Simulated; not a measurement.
AlH3 adduct: PBE-D4/def2-SVP single points on relaxed structures, gas phase. Binding counts from free atoms in the multiplicity of their measured ground term, without zero-point energy. The structures are stationary points that may keep the symmetry of their start.

(1) Estimate the order by gap (eV), lowest first.
A. Al(H2O)H3 (AlOH5) (singlet)
B. Al(NHMe2)H3 (C2H10AlN) (singlet)
C. Al(PF3)H3 (AlPH3F3) (singlet)
D. Al(NCMe)H3 (C2H6AlN) (singlet)
E. Al(H2S)H3 (AlH5S) (singlet)
F. Al(PH3)H3 (AlPH6) (singlet)
G. Al(CNMe)H3 (C2H6AlN) (singlet)
H. Al(CO)H3 (CH3AlO) (singlet)

(1) H (3.88), D (3.99), G (4.09), A (4.97), E (5.24), C (5.47), F (5.62), B (5.69).

In full:

| species | atoms | state | geometry | HOMO (eV) | LUMO (eV) | gap (eV) | binding per atom (eV) | point group (within 0.1 Å) |
| --- | --- | --- | --- | --- | --- | --- | --- | --- |
| Al(CO)H3 (CH3AlO) | 6 | singlet | PBE0-D4/def2-TZVP | -7.05 | -3.17 | 3.88 | 3.57 | C3v |
| Al(H2O)H3 (AlOH5) | 7 | singlet | PBE-D4/def2-TZVP | -6.26 | -1.29 | 4.97 | 2.84 | – |
| Al(H2S)H3 (AlH5S) | 7 | singlet | PBE0-D4/def2-TZVP | -6.48 | -1.24 | 5.24 | 2.49 | Cs |
| Al(PH3)H3 (AlPH6) | 8 | singlet | PBE-D4/def2-TZVP | -6.52 | -0.90 | 5.62 | 2.50 | – |
| Al(AsH3)H3 (AlAsH6) | 8 | singlet | r2SCAN-D4/def2-TZVP | -6.58 | -0.98 | 5.59 | 2.37 | – |
| Al(NH3)H3 (AlNH6) | 8 | singlet | r2SCAN-D4/def2-TZVP | -6.05 | -0.77 | 5.29 | 2.90 | C3v |
| Al(PF3)H3 (AlPH3F3) | 8 | singlet | PBE0-D4/def2-SVP | -7.22 | -1.75 | 5.47 | 3.16 | – |
| Al(NCMe)H3 (C2H6AlN) | 10 | singlet | r2SCAN-D4/def2-SVP | -5.89 | -1.90 | 3.99 | 3.78 | – |
| Al(CNMe)H3 (C2H6AlN) | 10 | singlet | r2SCAN-D4/def2-SVP | -6.05 | -1.97 | 4.09 | 3.69 | C3v |
| Al(NH2Me)H3 (CH8AlN) | 11 | singlet | r2SCAN-D4/def2-TZVP | -6.03 | -0.52 | 5.52 | 3.28 | Cs |
| Al(OMe2)H3 (C2H9AlO) | 13 | singlet | PBE0-D4/def2-SVP | -6.03 | -0.42 | 5.61 | 3.50 | – |
| Al(SMe2)H3 (C2H9AlS) | 13 | singlet | r2SCAN-D4/def2-SVP | -6.27 | -0.64 | 5.63 | 3.37 | Cs |
| Al(PMe2H)H3 (C2H10AlP) | 14 | singlet | PBE-D4/def2-SVP | -6.21 | -0.58 | 5.63 | 3.34 | – |
| Al(NHMe2)H3 (C2H10AlN) | 14 | singlet | r2SCAN-D4/def2-SVP | -6.02 | -0.33 | 5.69 | 3.50 | – |

The gap (eV) runs from 3.88 (Al(CO)H3) to 5.69 (Al(NHMe2)H3).

Run times: 42 of the runs behind this (inputs of 6 to 14 atoms) took 0.3 to 28 s of wall time each (median 1.9 s), on 2 to 4 threads of various AMD EPYC, Arm Neoverse and Intel Xeon processors. Of these: PBE-D4/def2-SVP single point (14 runs, 6 to 14 atoms), 0.3 to 1.4 s each on 2 to 4 threads; PBE0-D4/def2-TZVP relaxation (2 runs, 6 to 7 atoms), 4.3 to 4.9 s each on 2 to 4 threads; PBE-D4/def2-SVP relaxation (14 atoms), 9.5 s on 4 threads; PBE0-D4/def2-SVP relaxation (2 runs, 8 to 13 atoms), 15 to 28 s each on 4 threads. Each time covers all that its run computed. The hosts were shared with other jobs. The program was a development build.
